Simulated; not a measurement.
Problem. These are the eigenvalues of the occupied orbitals of an atom or ion with whole-number occupations (hartree). Method: scalar-relativistic Kohn-Sham, PBE, spin-unpolarised, spherical densities, point nucleus; computed with a radial shooting solver on a logarithmic mesh with Libxc functionals.

1s: -4297.342
2s: -913.2367
2p: -784.5497
3s: -326.6440
3p: -290.3698
3d: -260.1058
4s: -163.1334

Which element is it, and in what charge state? The configuration may be excited.

Solution. Z = 91, protactinium, charge +62: Pa62+ in [Ar] 3d10 4s1. The list shows which subshells hold electrons but not how many an open one holds; the 1s level, -4297.3 hartree, gives Z - s = 92.7 by -(Z - s)^2/2, which with screening and relativity narrows Z to a few neighbours, and the depths of the outer levels then fix element, charge and occupations together.

Run time: the run behind this took 0.1 s of wall time on one thread (processor not recorded).
